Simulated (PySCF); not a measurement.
Species: C6H6F3O (doublet state).
Structure used (GFN2-xTB), in Å, numbered top down from 1:
```
atom  x, y, z in Å
C1    -1.805   -1.436    0.063
C2    -1.391   -0.209    0.176
C3    -2.193    0.934    0.765
O4    -0.146    0.233   -0.205
C5     0.688   -0.759   -0.749
C6     2.093   -0.242   -0.800
F7     2.757   -0.481   -1.947
C8     2.706    0.434    0.165
F9     2.156    0.700    1.338
F10    3.937    0.916    0.104
H11   -2.683   -1.995    0.270
H12   -3.195    0.608    1.022
H13   -2.241    1.740    0.036
H14   -1.682    1.295    1.654
H15    0.616   -1.671   -0.132
H16    0.376   -1.017   -1.771
```

The hyperfine couplings belong to this conformer and change with its torsions.

The species is `[H]/[C]=C(\C)OCC(F)=C(F)F` [radical].

Level of theory: PySCF, UKS B3LYP, pcH-1 on C F H O, non-relativistic, mean-field spin-orbit, GIAO. Isolated species at its GFN2-xTB geometry (one conformer only). The geometry wasn't refined by DFT: couplings that depend on bond lengths, twists or pyramidal angles can differ widely from those at the functional's own minimum. The SCF solution wasn't tested for stability.

Principal values of hyperfine tensors in MHz (contact and dipolar terms together), for some of the nuclei:

| atom | isotope | A1 | A2 | A3 |
| --- | --- | --- | --- | --- |
| C1 | 13C | 198.51 | 218.22 | 423.98 |
| C3 | 13C | 47.08 | 48.03 | 66.13 |
| C2 | 13C | -54.47 | -35.63 | -12.71 |
| O4 | 17O | -29.53 | -15.86 | -9.76 |
| H11 | 1H | -16.58 | 9.50 | 57.15 |
| H12 | 1H | -1.37 | 2.36 | 12.15 |
| H13 | 1H | 0.08 | 3.08 | 8.55 |
| H15 | 1H | -5.19 | -0.36 | 15.90 |

Give the isotropic coupling of each nucleus in MHz and in mT (g = 2.0024), and the anisotropic part.

a_iso is a third of the trace, T = A − a_iso, and a(mT) = a(MHz)/(g × 13.996).

| atom | a_iso (MHz) | a_iso (mT) | T1 | T2 | T3 |
| --- | --- | --- | --- | --- | --- |
| C1 | 280.24 | 9.999 | -81.72 | -62.02 | 143.75 |
| C3 | 53.75 | 1.918 | -6.67 | -5.71 | 12.38 |
| C2 | -34.27 | -1.223 | -20.20 | -1.36 | 21.56 |
| O4 | -18.38 | -0.656 | -11.15 | 2.52 | 8.62 |
| H11 | 16.69 | 0.595 | -33.27 | -7.19 | 40.46 |
| H12 | 4.38 | 0.156 | -5.75 | -2.02 | 7.77 |
| H13 | 3.90 | 0.139 | -3.82 | -0.83 | 4.65 |
| H15 | 3.45 | 0.123 | -8.64 | -3.81 | 12.45 |

What spin density at the nucleus of O4 lies behind its contact coupling (g_N = -0.75752)?

a_FC = 800.24 MHz bohr³ × g_N × ρ(0)/(2S). With a_FC = -18.38 MHz and 2S = 1, ρ(0) = 0.03033 bohr⁻³. The nuclear moment is negative, so coupling and spin density have opposite signs.

C5 (13C, g_N = 1.40482) isn't in the table. Its spin density at the nucleus is 0.01045 bohr⁻³. What is its contact coupling?

By the same relation, a_FC = 11.75 MHz. Its full tensor has the principal values 9.11, 11.09, 15.05 MHz.

Name the largest traceless tensor T of the table and describe it.

C1: -81.7, -62.0, 143.7 MHz, rhombic: the two smaller values differ by 14 % of the largest.

In a single crystal, with the field along each principal axis of the tensor of C1 in turn, what first-order splitting does this nucleus give (isotropic g, quadrupole terms neglected)?

2 lines (I = 1/2), spaced by |A_i|/(g × 13.996): 7.08, 7.79, 15.13 mT along the axes of A1, A2 and A3.

The run took 1.8 min wall (with the writing of density and orbital grids) on one thread of an Arm Neoverse V1, shared host with 64 logical CPUs at a one-minute load of 22, and the process peaked at 1.1 GiB of memory.
